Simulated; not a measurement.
Species: Gd4+. Configuration: [Kr] 4d10 4f6 5s2 5p4 6s2 (not the ground configuration).

All-electron calculation, Dirac Kohn-Sham, LDA (Slater exchange, Perdew-Wang correlation), spin-unpolarised, spherical densities, finite nucleus; open shells fill j = l - 1/2 first; Fermi nuclear charge, rms radius 5.1569 fm. Program: a radial shooting solver on a logarithmic mesh with Libxc functionals.

Energy parts (hartree):
part                       energy
total                 -11266.0825
kinetic                12281.7746
electron-nucleus      -27557.3490
Hartree                 4249.4729
exchange-correlation    -239.9810

Orbitals (lengths in bohr, moments of r in powers of bohr):
| orbital | occ. | eigenvalue (hartree) | <r^4> | small-component weight |
|---|---|---|---|---|
| 1s1/2 | 2 | -1839.451 | 1.144e-06 | 5.68e-02 |
| 2s1/2 | 2 | -305.4330 | 0.0001813 | 1.25e-02 |
| 2p1/2 | 2 | -290.2739 | 0.0001120 | 1.26e-02 |
| 2p3/2 | 4 | -264.7333 | 0.0001471 | 1.17e-02 |
| 3s1/2 | 2 | -69.39348 | 0.007059 | 3.97e-03 |
| 3p1/2 | 2 | -62.80217 | 0.006410 | 3.91e-03 |
| 3p3/2 | 4 | -57.56570 | 0.007859 | 3.65e-03 |
| 3d3/2 | 4 | -46.12910 | 0.005685 | 3.54e-03 |
| 3d5/2 | 6 | -44.98716 | 0.006055 | 3.46e-03 |
| 4s1/2 | 2 | -15.67350 | 0.1724 | 1.27e-03 |
| 4p1/2 | 2 | -13.10425 | 0.1953 | 1.20e-03 |
| 4p3/2 | 4 | -11.92596 | 0.2388 | 1.11e-03 |
| 4d3/2 | 4 | -7.67738 | 0.3338 | 9.44e-04 |
| 4d5/2 | 6 | -7.46298 | 0.3557 | 9.19e-04 |
| 4f5/2 | 6 | -2.41622 | 1.256 | 5.87e-04 |
| 4f7/2 | 0 | -2.38519 | 1.305 | 5.79e-04 |
| 5s1/2 | 2 | -3.71965 | 4.650 | 3.09e-04 |
| 5p1/2 | 2 | -2.94766 | 6.720 | 2.62e-04 |
| 5p3/2 | 2 | -2.74746 | 8.173 | 2.40e-04 |
| 6s1/2 | 2 | -1.34390 | 90.86 | 8.64e-05 |

The highest occupied level is 6s1/2 at -36.569 eV. The configuration is held as typed, so some empty levels lie below it. Summed over all electrons, <r^2> = 42.28 bohr^2, which gives a Langevin (diamagnetic) susceptibility term of -33.5 x 10^-6 cm^3/mol.

The calculation behind this took 0.19 s of wall time on one thread (processor not recorded).
